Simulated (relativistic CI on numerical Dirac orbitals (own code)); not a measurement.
# Electric-dipole lines of Ds⁴⁰⁺

These numbers are calculated, not measured: Dirac-Coulomb-Breit CI, separate exchange-only KLI orbitals for each configuration, a model potential for QED, unscaled Slater integrals (own radial code, finite nucleus).

CI space (outside the closed core [Kr] 4d10 4f14): 5s2.5p6.5d2, 5s2.5p6.5d.5f, 5s2.5p5.5d3, 5s2.5p6.5d.5g, 5s2.5p6.5d.6s, 5s2.5p5.5d2.5f, 5s.5p6.5d3, 5s2.5p6.5f.6s, 5s2.5p6.5d.6p, 5s2.5p5.5d2.5g, 5s.5p6.5d2.5f, 5s2.5p6.5f2, 5s2.5p5.5f3, 5s2.5p6.6s2, 5s2.5p5.5f.6s2. Double excitations out of closed p, d and f shells are left out; levels of such configurations are missing from the list, as are those of other unlisted configurations, and high levels can miss mixing partners. These lack a partner that the ground configuration has and come out too high: 5s2.5p5.5d2.5g, 5s.5p6.5d2.5f.

```csv
λ vac (nm),Lower,Upper,A (s⁻¹),E lower (eV),E upper (eV)
3.0339,5s2.5p6.5d2 3F_2 [1],5s2.5p5.5d3 3D°_1 [126],1.00e+13,0.000,408.659
3.0643,5s2.5p6.5d2 3F_3 [3],5s2.5p5.5d3 3F°_3 [196],3.41e+12,35.638,440.249
3.0849,5s2.5p6.5d2 3F_3 [3],5s2.5p5.5d3 3D°_2 [184],6.57e+12,35.638,437.540
3.0888,5s2.5p6.5d2 3P_2 [4],5s2.5p5.5d3 3F°_3 [196],3.21e+12,38.850,440.249
3.0901,5s2.5p6.5d2 3P_0 [2],5s2.5p5.5d3 3D°_1 [126],4.13e+12,7.432,408.659
3.1434,5s2.5p6.5d2 3F_2 [1],5s2.5p5.5d3 3F°_2 [112],6.83e+12,0.000,394.429
3.1790,5s2.5p6.5d2 3F_3 [3],5s2.5p5.5d3 3H°_4 [161],1.96e+12,35.638,425.650
3.2016,5s2.5p6.5d2 3F_3 [3],5s2.5p5.5d3 5G°_3 [155],1.71e+12,35.638,422.891
3.2111,5s2.5p6.5d2 1G_4 [6],5s2.5p5.5d3 3I°_5 [163],2.30e+12,40.223,426.334
4.7557,5s2.5p6.5d2 3F_2 [1],5s2.5p5.5d3 1F°_3 [73],2.17e+12,0.000,260.707
4.7848,5s2.5p6.5d2 3F_2 [1],5s2.5p6.5d.5f 3G°_3 [72],2.83e+12,0.000,259.122
4.8439,5s2.5p6.5d2 3P_0 [2],5s2.5p6.5d.5f 3D°_1 [75],2.13e+12,7.432,263.391
4.8737,5s2.5p6.5d2 3F_3 [3],5s2.5p6.5d.5f 3G°_4 [90],3.03e+12,35.638,290.033
4.8759,5s2.5p6.5d2 3F_3 [3],5s2.5p6.5d.5f 3F°_3 [89],1.68e+12,35.638,289.917
4.9055,5s2.5p6.5d2 3P_2 [4],5s2.5p6.5d.5f 3D°_2 [91],2.47e+12,38.850,291.597
4.9064,5s2.5p6.5d2 1G_4 [6],5s2.5p6.5d.5f 1H°_5 [93],3.85e+12,40.223,292.922
4.9222,5s2.5p5.5d3 3F°_3 [13],5s2.5p5.5d2.5f 3F_4 [146],1.79e+12,164.602,416.488
4.9258,5s2.5p6.5d2 3P_1 [5],5s2.5p6.5d.5f 3P°_1 [92],2.64e+12,40.022,291.723
4.9283,5s2.5p6.5d2 3P_1 [5],5s2.5p6.5d.5f 3D°_2 [91],1.19e+12,40.022,291.597
4.9383,5s2.5p6.5d2 3P_2 [4],5s2.5p6.5d.5f 3F°_3 [89],2.23e+12,38.850,289.917
4.9432,5s2.5p5.5d3 3F°_3 [13],5s2.5p5.5d2.5f 3G_4 [143],1.53e+12,164.602,415.420
4.9551,5s2.5p6.5d2 3P_0 [2],5s2.5p5.5d3 3S°_1 [70],1.46e+12,7.432,257.647
4.9631,5s2.5p5.5d3 3F°_3 [13],5s2.5p5.5d2.5f 3F_3 [141],1.77e+12,164.602,414.417
4.9631,5s2.5p6.5d2 1G_4 [6],5s2.5p6.5d.5f 3G°_4 [90],1.33e+12,40.223,290.033
5.0329,5s2.5p6.5d2 3F_2 [1],5s2.5p6.5d.5f 3F°_2 [59],2.20e+12,0.000,246.350
5.4003,5s2.5p6.5d2 3F_4 [7],5s2.5p6.5d.5f 3G°_5 [99],2.59e+12,73.908,303.494
5.4117,5s2.5p6.5d2 3F_3 [3],5s2.5p5.5d3 1F°_3 [76],1.04e+12,35.638,264.744
5.4368,5s2.5p6.5d2 1D_2 [8],5s2.5p6.5d.5f 1F°_3 [100],2.82e+12,76.514,304.560
5.4457,5s2.5p6.5d2 3P_2 [4],5s2.5p6.5d.5f 3P°_2 [77],9.20e+11,38.850,266.523
5.4696,5s2.5p6.5d2 1S_0 [9],5s2.5p6.5d.5f 1P°_1 [101],2.72e+12,84.556,311.236
5.4734,5s2.5p6.5d2 3F_4 [7],5s2.5p6.5d.5f 3F°_4 [96],2.89e+12,73.908,300.430
5.4739,5s2.5p6.5d2 3P_1 [5],5s2.5p6.5d.5f 3P°_2 [77],1.31e+12,40.022,266.523
5.4771,5s2.5p6.5d2 1D_2 [8],5s2.5p6.5d.5f 3P°_2 [98],2.36e+12,76.514,302.884
5.4920,5s2.5p6.5d2 1D_2 [8],5s2.5p6.5d.5f 3P°_1 [97],2.65e+12,76.514,302.269
5.5046,5s2.5p6.5d2 3F_3 [3],5s2.5p6.5d.5f 3G°_4 [74],7.07e+11,35.638,260.874
5.5222,5s2.5p6.5d2 1G_4 [6],5s2.5p5.5d3 1F°_3 [76],9.28e+11,40.223,264.744
5.5576,5s2.5p6.5d2 3F_4 [7],5s2.5p5.5d3 3D°_3 [95],2.17e+12,73.908,296.997
5.5857,5s2.5p6.5d2 3F_3 [3],5s2.5p5.5d3 3D°_2 [69],1.38e+12,35.638,257.606
5.6190,5s2.5p6.5d2 1G_4 [6],5s2.5p6.5d.5f 3G°_4 [74],1.52e+12,40.223,260.874
5.6233,5s2.5p6.5d2 1G_4 [6],5s2.5p5.5d3 1F°_3 [73],1.01e+12,40.223,260.707
5.6848,5s2.5p6.5d2 3F_2 [1],5s2.5p5.5d3 3D°_1 [34],1.35e+12,0.000,218.099
5.6951,5s2.5p6.5d2 1G_4 [6],5s2.5p6.5d.5f 3H°_5 [71],6.77e+11,40.223,257.927
5.6997,5s2.5p6.5d2 3F_3 [3],5s2.5p6.5d.5f 3H°_4 [66],4.29e+11,35.638,253.166
5.7968,5s2.5p6.5d2 3F_2 [1],5s2.5p5.5d3 3F°_2 [33],9.16e+11,0.000,213.884
5.9152,5s2.5p6.5d2 3F_2 [1],5s2.5p5.5d3 3G°_3 [31],5.12e+11,0.000,209.601
```

Terms are leading LS components. Brackets give the number of a level in order of energy, since labels repeat. The list gives strong lines, with weight on those to low levels, without lines whose two gauges differ by over a factor of 2.5, among the lowest 200 of 1637 levels, so that lines to higher ones, which can be the strongest, are missing. Levels whose partners in the same complex of configurations lie outside the list can be far off, and so can their lines. Rates are taken at the computed energies, electric ones in the length gauge.

At this charge energies of transitions that change n are usually good to better than 1 %, and those within a shell (Δn = 0) to a few per cent. Terms inside the open d or f shell come out 10 to 20 % too wide with unscaled integrals.

LS names give the leading component of a level, which can be under half, so a name can repeat, a term be missing and a line seem to break the LS rules.

Time and hardware: the run behind this took 2.7 s of wall time on one thread of Arm Neoverse N1. The host was shared, so the time is rough.
